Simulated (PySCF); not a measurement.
C$_{4}$H$_{12}$N$_{2}$Sb (SMILES C[N](C)[Sb][N](C)C), doublet, geometry from GFN2-xTB (the spin is typed, not shown lowest) (all electrons, no relativity); B3LYP/STO-3G (PySCF).

PySCF was given this input:
```python
from pyscf import gto, scf, dft

mol = gto.M(
    atom='''
Sb    0.237647   -0.092611    0.778438
N    -0.523056    1.568223   -0.168990
C    -0.736211    1.603122   -1.586089
C    -0.186802    2.848291    0.386185
H    -1.576982    2.265452   -1.814296
H     0.142482    1.972169   -2.132707
H    -0.974087    0.597668   -1.922685
H     0.728349    3.269373   -0.051409
H    -1.001656    3.555443    0.204572
H    -0.043667    2.753422    1.461427
N    -0.200214   -1.327542   -0.848105
C    -0.783078   -2.599283   -0.497286
C     0.879816   -1.505179   -1.790273
H    -1.218644   -3.050642   -1.393124
H    -0.053393   -3.310422   -0.085569
H    -1.575292   -2.445406    0.232851
H     1.658728   -2.188688   -1.423970
H     0.480883   -1.921134   -2.720271
H     1.333832   -0.540522   -2.010706
''',
    basis='sto-3g',
    charge=0,
    spin=1,
    verbose=4,
)

mf = dft.UKS(mol)
mf.xc = 'b3lyp'
mf.grids.atom_grid = (75, 302)
mf.kernel()
```

The log (banner, timings and long lists left out):

```
PySCF version 2.14.0

[INPUT] verbose = 4
[INPUT] num. atoms = 19
[INPUT] num. electrons = 101
[INPUT] charge = 0
[INPUT] spin (= nelec alpha-beta = 2S) = 1
[INPUT] symmetry False subgroup None
[INPUT] Mole.unit = angstrom
[INPUT] Symbol           X                Y                Z      unit          X                Y                Z       unit  Magmom
[INPUT]  1 Sb     0.237647000000  -0.092611000000   0.778438000000 AA    0.449087744325  -0.175009426122   1.471034624954 Bohr   0.0
[INPUT]  2 N     -0.523056000000   1.568223000000  -0.168990000000 AA   -0.988432587811   2.963511972244  -0.319344817790 Bohr   0.0
[INPUT]  3 C     -0.736211000000   1.603122000000  -1.586089000000 AA   -1.391237159892   3.029461524265  -2.997273819185 Bohr   0.0
[INPUT]  4 C     -0.186802000000   2.848291000000   0.386185000000 AA   -0.353004619521   5.382489913064   0.729783883415 Bohr   0.0
[INPUT]  5 H     -1.576982000000   2.265452000000  -1.814296000000 AA   -2.980064083369   4.281083828348  -3.428522548894 Bohr   0.0
[INPUT]  6 H      0.142482000000   1.972169000000  -2.132707000000 AA    0.269251957680   3.726859281357  -4.030232133943 Bohr   0.0
[INPUT]  7 H     -0.974087000000   0.597668000000  -1.922685000000 AA   -1.840757651499   1.129428833417  -3.633348073809 Bohr   0.0
[INPUT]  8 H      0.728349000000   3.269373000000  -0.051409000000 AA    1.376380133101   6.178219569048  -0.097148930338 Bohr   0.0
[INPUT]  9 H     -1.001656000000   3.555443000000   0.204572000000 AA   -1.892855511027   6.718813521502   0.386585052755 Bohr   0.0
[INPUT] 10 H     -0.043667000000   2.753422000000   1.461427000000 AA   -0.082518670681   5.203213485352   2.761696781045 Bohr   0.0
[INPUT] 11 N     -0.200214000000  -1.327542000000  -0.848105000000 AA   -0.378349626304  -2.508690798857  -1.602686174874 Bohr   0.0
[INPUT] 12 C     -0.783078000000  -2.599283000000  -0.497286000000 AA   -1.479802954172  -4.911932990238  -0.939734345580 Bohr   0.0
[INPUT] 13 C      0.879816000000  -1.505179000000  -1.790273000000 AA    1.662611280010  -2.844376078447  -3.383125658203 Bohr   0.0
[INPUT] 14 H     -1.218644000000  -3.050642000000  -1.393124000000 AA   -2.302903403344  -5.764877884095  -2.632622817559 Bohr   0.0
[INPUT] 15 H     -0.053393000000  -3.310422000000  -0.085569000000 AA   -0.100898146969  -6.255790936735  -0.161701974753 Bohr   0.0
[INPUT] 16 H     -1.575292000000  -2.445406000000   0.232851000000 AA   -2.976870446218  -4.621147603368   0.440024617831 Bohr   0.0
[INPUT] 17 H      1.658728000000  -2.188688000000  -1.423970000000 AA    3.134541635148  -4.136020892122  -2.690913309597 Bohr   0.0
[INPUT] 18 H      0.480883000000  -1.921134000000  -2.720271000000 AA    0.908737167959  -3.630417108590  -5.140567174597 Bohr   0.0
[INPUT] 19 H      1.333832000000  -0.540522000000  -2.010706000000 AA    2.520577176181  -1.021438544302  -3.799683657020 Bohr   0.0

nuclear repulsion = 726.122174266553
number of shells = 41
number of NR pGTOs = 207
number of NR cGTOs = 69
basis = sto-3g
ecp = {}

******** <class 'pyscf.dft.uks.UKS'> ********
method = UKS
initial guess = minao
damping factor = 0
level_shift factor = 0
DIIS = <class 'pyscf.scf.diis.CDIIS'>
diis_start_cycle = 1
diis_space = 8
diis_damp = 0
SCF conv_tol = 1e-09
SCF conv_tol_grad = None
SCF max_cycles = 50
direct_scf = True
direct_scf_tol = 1e-13
number electrons alpha = 51  beta = 50
XC library pyscf.dft.libxc version 7.1.2
    S. Lehtola, C. Steigemann, M. J. T. Oliveira, and M. A. L. Marques,  SoftwareX 7, 1–5 (2018)
XC functionals = b3lyp
    P. J. Stephens, F. J. Devlin, C. F. Chabalowski, and M. J. Frisch,  J. Phys. Chem. 98, 11623 (1994)
radial grids:
    Treutler-Ahlrichs [JCP 102, 346 (1995); DOI:10.1063/1.469408] (M4) radial grids

becke partition: Becke, JCP 88, 2547 (1988); DOI:10.1063/1.454033
pruning grids: <function nwchem_prune>
grids dens level: 3
symmetrized grids: False
atomic radii adjust function: <function treutler_atomic_radii_adjust>
User specified grid scheme (75, 302)
small_rho_cutoff = 0
Set gradient conv threshold to 3.16228e-05
tot grids = 275624
init E= -6501.76203565404

cycle= 1 E= -6519.02269259996  delta_E= -17.3  |g|= 0.389  |ddm|= 3.87
cycle= 2 E= -6519.15533558242  delta_E= -0.133  |g|= 0.248  |ddm|= 1.68
cycle= 3 E= -6519.19895379033  delta_E= -0.0436  |g|= 0.193  |ddm|= 0.895
cycle= 4 E= -6519.22440338384  delta_E= -0.0254  |g|= 0.0343  |ddm|= 0.373
cycle= 5 E= -6519.22514974865  delta_E= -0.000746  |g|= 0.00883  |ddm|= 0.0573
cycle= 6 E= -6519.22520180857  delta_E= -5.21e-05  |g|= 0.00236  |ddm|= 0.0153
cycle= 7 E= -6519.22520472425  delta_E= -2.92e-06  |g|= 0.00175  |ddm|= 0.00658
cycle= 8 E= -6519.22520703701  delta_E= -2.31e-06  |g|= 0.000455  |ddm|= 0.00296
cycle= 9 E= -6519.22520726263  delta_E= -2.26e-07  |g|= 4.72e-05  |ddm|= 0.00141
cycle= 10 E= -6519.22520726844  delta_E= -5.8e-09  |g|= 2.73e-05  |ddm|= 0.00029
cycle= 11 E= -6519.22520726924  delta_E= -8.02e-10  |g|= 8.62e-06  |ddm|= 7.82e-05
Extra cycle  E= -6519.22520726937  delta_E= -1.33e-10  |g|= 7.79e-06  |ddm|= 3.48e-05
converged SCF energy = -6519.22520726937  <S^2> = 0.75123664  2S+1 = 2.0012363
```
